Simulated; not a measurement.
Task: Charge is removed step by step from the 3s level of the bohrium ion Bh+, starting from [Rn] 5f14 6d4 7s2. All-electron calculation, scalar-relativistic Kohn-Sham, PBE, spin-unpolarised, spherical densities, finite nucleus; Fermi nuclear charge, rms radius 5.97 fm (estimated from 0.836 A^(1/3) + 0.57 fm). Program: a radial shooting solver on a logarithmic mesh with Libxc functionals. At the starting occupation the eigenvalue is -8949.5 eV. Estimate the energy to remove one whole electron from this level, the eigenvalue at the end, and how far E(n) bends from a straight line.

Result: Delta-SCF 8986.3 eV; final eigenvalue -9066.5 eV; the deviation from the straight line is -14.673 eV at 0.5 electron removed, the largest on the grid computed. Slater's transition state (half an electron removed) gives 9007.7 eV. Integrating minus the eigenvalue over the occupation (Janak's theorem) gives 9007.8 eV. In this scalar-relativistic scheme the density is built from large components alone, so the theorem holds only approximately. The mean slope of the eigenvalue, de/dn, is 117 eV per electron.

Timing: 9 timed runs behind this took 0.24 to 0.25 s of wall time each (median 0.25 s), on one thread (processor not recorded).
